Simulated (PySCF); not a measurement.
C2H7GaO (SMILES CC[O][GaH2]), singlet, at a GFN2-xTB geometry (such geometries of metal compounds can be far from the true shape).

The PySCF input:
```python
from pyscf import gto, scf, dft, solvent

mol = gto.Mole()
mol.atom = '''
    Ga   -0.65093233    0.94879123   -0.04250590
    H    -1.05863590    1.93887259    1.05668923
    H    -1.06071764    1.01943778   -1.54203004
    O     0.34105040   -0.25836716    0.64912098
    C     1.11505870   -1.43385146    0.55238405
    C     1.11667537   -1.99327898   -0.86415953
    H     2.14015633   -1.19818200    0.86316758
    H     0.70323503   -2.17549515    1.24759438
    H     1.52318592   -1.24867239   -1.54879545
    H     1.71846462   -2.89732854   -0.91498228
    H     0.09440628   -2.22144043   -1.16627549
'''
mol.basis = '6-31g'
mol.verbose = 3
mol.build()

mf = dft.RKS(mol)
mf.xc = 'pbe'
mf = mf.PCM()
mf.with_solvent.method = 'C-PCM'
mf.with_solvent.eps = 19.264
mf.kernel()
```

What is the computed HOMO energy (PBE/6-31G, C-PCM(2-propanol) (PySCF))?

-5.81 eV

Give the Mulliken (on the basis functions themselves) charges in atom order at the level PBE/6-31G, C-PCM(2-propanol).

Ga1 0.51, H2 -0.07, H3 -0.08, O4 -0.67, C5 -0.03, C6 -0.49, H7 0.16, H8 0.16, H9 0.17, H10 0.16, H11 0.17

What nuclear repulsion energy does PBE/6-31G, C-PCM(2-propanol) give?

261.9402 Eh

What is the computed dipole moment (PBE/6-31G, C-PCM(2-propanol))?

1.62 D
